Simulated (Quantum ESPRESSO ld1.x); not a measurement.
All-electron atom: Fr8+ in [Xe] 4f14 5d10 6s1. All-electron calculation, non-relativistic Kohn-Sham, LDA (Slater exchange, VWN5 correlation), spin-unpolarised, spherical densities, point nucleus; relativity is left out, which matters for an element this heavy. Program: ld1.x of Quantum ESPRESSO 7.5.

Normalised radial functions P(r) = r R(r), r in bohr:

| r | 4p | 5p |
|---|---|---|
| 0.0005769 | 0.0011 | 0.0005 |
| 0.0007694 | 0.0019 | 0.0009 |
| 0.001026 | 0.0034 | 0.0016 |
| 0.00138 | 0.0061 | 0.0028 |
| 0.00184 | 0.0105 | 0.0050 |
| 0.002454 | 0.0183 | 0.0086 |
| 0.003273 | 0.0313 | 0.0148 |
| 0.004366 | 0.0531 | 0.0250 |
| 0.00587 | 0.0899 | 0.0423 |
| 0.007829 | 0.1464 | 0.0689 |
| 0.01044 | 0.2315 | 0.1089 |
| 0.01393 | 0.3511 | 0.1651 |
| 0.01858 | 0.5022 | 0.2359 |
| 0.02478 | 0.6602 | 0.3096 |
| 0.03331 | 0.7645 | 0.3570 |
| 0.04443 | 0.7016 | 0.3241 |
| 0.05925 | 0.3645 | 0.1608 |
| 0.07903 | -0.2530 | -0.1328 |
| 0.1054 | -0.9025 | -0.4296 |
| 0.1417 | -1.0696 | -0.4712 |
| 0.189 | -0.3477 | -0.0753 |
| 0.2521 | 0.9348 | 0.5225 |
| 0.3362 | 1.8112 | 0.7077 |
| 0.4485 | 1.6651 | 0.1154 |
| 0.603 | 0.8826 | -0.8428 |
| 0.8042 | 0.2760 | -1.2840 |
| 1.073 | 0.0463 | -0.9994 |
| 1.431 | 0.0036 | -0.4617 |
| 1.908 | 0.0001 | -0.1221 |
| 2.565 | 0.0000 | -0.0152 |
| 3.422 | 0.0000 | -0.0008 |
| 4.564 | 0.0000 | 0.0000 |

4p: eigenvalue -876.58 eV, 2 radial nodes at r = 0.0710, 0.205 bohr, <r> = 0.395 bohr, 90 % of the charge inside 0.569 bohr. 5p: eigenvalue -230.25 eV, 3 radial nodes at r = 0.0701, 0.196, 0.465 bohr, <r> = 0.878 bohr, 90 % of the charge inside 1.25 bohr.

The calculation behind this needed 1.2 s of wall time on one thread (processor not recorded).
